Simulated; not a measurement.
The structure below was handed to an optimiser as a first guess. [iminoborane]+ (intended: bonds B1–N2, B1–H3, N2–H4), every atom displaced at random, sigma 0.20 A.

```xyz
4

B      0.7434     0.0199     0.0574
N     -0.7474    -0.0455    -0.0620
H      1.5400    -0.0323    -0.0969
H     -1.5360     0.0580     0.1015
```
Charge +1, spin multiplicity 2.

Task: Describe the outcome of relaxing it with PBE0-D3(BJ)/def2-TZVP, unrestricted as run.

Result: After 7 energy evaluations the energy has fallen by 5.87 eV and the intended bonds are there. The end point (C∞v): minimum.

Final geometry:
```xyz
4

B      0.6120    -0.0122    -0.0286
N     -0.6907     0.0141     0.0326
H      1.7836    -0.0359    -0.0834
H     -1.7049     0.0341     0.0795
```

At the end point <S²> = 0.75. This linear structure has bending modes that are not degenerate, as happens for one component of a Π or Δ state; one real determinant describes such a state only in part. The multiplicity was held at 2; other spin states were not compared, and one may lie lower. Bonds are judged by distance (1.2 times the sum of covalent radii, 1.32 for bridging hydrogen, 1.5 where pieces are held stiffly; atoms across a flat four-ring of two O, N, S or halogen bridges, and doubly bridged s-block atoms, are not joined).
